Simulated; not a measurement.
Consider the formal loss of a carbene: `FCCO[SiH3]` → `FCO[SiH3]` + `[CH2]` (triplet).

Gas-phase electronic energies from the program, PBE0-D4/def2-TZVP geometries. CCSD(T)/CBS is the MP2 limit (def2-TZVPP, def2-QZVPP) plus CCSD(T) − MP2 in def2-TZVPP, frozen cores. This one scheme is used for every species. Triplets are unrestricted, without spin–orbit coupling. Each species was taken in one conformer, which may not be the lowest.

| species | CCSD/CBS(def2) energy (Eh) |
| --- | --- |
| `FCCO[SiH3]` | -544.34078 |
| `FCO[SiH3]` | -505.09666 |
| `[CH2]` (triplet) | -39.09164 |

Task: Work out ΔE.

Result: ΔE = (-505.09666) + (-39.09164) − (-544.34078) = 0.15248 Eh = +95.7 kcal/mol. CCSD(T)/CBS gives +98.1 kcal/mol.

Task: What do rigid-rotor, harmonic-oscillator terms from PBE0-D4/def2-TZVP frequencies (298.15 K, 1 bar) make of the CCSD(T)/CBS value? (Estimate.)

Result: Computed: ΔZPE = -6.8 kcal/mol, ΔH = +92.8 kcal/mol, ΔS = 156 J/(mol·K), ΔG = +81.7 kcal/mol. Open shells count their whole term as degenerate. Modes under 50 cm⁻¹ make the entropy rough.

Largest T1 diagnostic among the species: 0.012.

The D4 term adds +2.1 kcal/mol with B3LYP and +1.2 kcal/mol with PBE0; it sums over pairs of atoms, weighted by their polarisabilities, and B3LYP, whose exchange is more repulsive, gets the larger term. From r2SCAN to r2SCAN0 (25 % exact exchange), in def2-TZVPP and without D4, ΔE moves by −0.9 kcal/mol. Leaving LDA and LC-ωPBE aside and taking each functional with its dispersion term where it has one, the values, not all of them listed here, spread over 9.3 kcal/mol, from r2SCAN0-D4 to ωB97X-V. LDA lies +17.3 kcal/mol from PBE without D4.

B3LYP here is the variant with VWN-RPA as its local correlation; programs differ in this.

Wall-clock times of runs on species here (3 to 12 atoms): LC-wPBE/def2-TZVPP single point (3 runs), 0.55 to 3.1 s each; r2SCAN0-D4/def2-TZVPP single point (3 runs), 0.81 to 6.5 s each; MP2/def2-QZVPP single point (2 runs), 22 to 30 s each; PBE0-D4/def2-TZVP vibrational analysis (3 runs), 1.9 s to 3.1 min each. They ran on 2 to 4 threads of AMD EPYC 7R13 or Arm Neoverse V1. The hosts were shared, and the program was a development build.
